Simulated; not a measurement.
One composition, many first guesses: SiH(NMe2)3, drawn as CN(C)[SiH](N(C)C)N(C)C. Multiplicity 1 throughout.

Each start was first relaxed at a cheaper level, as named. Atoms are numbered as in the pre-relaxed start A:

```xyz
29

Si    -0.1163    -0.5477     0.0253
N     -1.0936     0.3224     1.1432
C     -2.1431     1.2238     0.7499
C     -1.2649    -0.1703     2.4839
N     -0.4215     0.0559    -1.5573
C      0.6122     0.4991    -2.4536
C     -1.6282    -0.3132    -2.2480
N      1.5378    -0.2686     0.4097
C      1.9771     0.3990     1.6054
C      2.5601    -1.1038    -0.1620
H     -0.4230    -1.9994     0.0916
H     -2.1837     2.0734     1.4393
H     -3.1262     0.7338     0.7613
H     -1.9435     1.5915    -0.2507
H     -2.2094    -0.7189     2.5942
H     -0.4475    -0.8391     2.7350
H     -1.2742     0.6610     3.1970
H      0.9041    -0.2899    -3.1600
H      0.2597     1.3569    -3.0357
H      1.4819     0.7973    -1.8784
H     -2.0203     0.5396    -2.8123
H     -2.3772    -0.6336    -1.5304
H     -1.4523    -1.1333    -2.9563
H      2.2514    -0.3158     2.3932
H      1.1820     1.0396     1.9711
H      2.8572     1.0133     1.3886
H      3.4412    -0.5060    -0.4187
H      2.8776    -1.8882     0.5373
H      2.1832    -1.5783    -1.0628
```
Charge 0, spin multiplicity 1.

Method: PBE0/def2-SVP, restricted.

```json
[
 {"": "A", "start": "torsions set: N2-Si1-N5-C6 = 120 deg, N2-Si1-N8-C9 = 0 deg; pre-relaxed with GFN2-xTB", "first stationary point": "minimum", "final structure": "same bonds", "point group; torsions N2-Si1-N5-C6, N2-Si1-N8-C9 (°)": "C3; 102, -21", "ΔE (kcal/mol)": "0.3"},
 {"": "B", "start": "reference geometry (rough xTB geometry); pre-relaxed with GFN2-xTB", "first stationary point": "minimum", "final structure": "same bonds", "point group; torsions N2-Si1-N5-C6, N2-Si1-N8-C9 (°)": "C3; -74, -20", "ΔE (kcal/mol)": "0.3"},
 {"": "C", "start": "torsions set: N2-Si1-N5-C6 = 0 deg, N2-Si1-N8-C9 = 180 deg; pre-relaxed with GFN2-xTB", "first stationary point": "minimum", "final structure": "same bonds", "point group; torsions N2-Si1-N5-C6, N2-Si1-N8-C9 (°)": "Cs; 53, 142", "ΔE (kcal/mol)": "0.0"}
]
```

ΔE is the electronic energy of the final structure above the lowest one found. Bonds are judged by distance (1.2 times the sum of covalent radii, 1.32 for bridging hydrogen, 1.5 where pieces are held stiffly; atoms across a flat four-ring of two O, N, S or halogen bridges, and doubly bridged s-block atoms, are not joined). An optimiser finds the nearest stationary point, so a lower structure may exist.
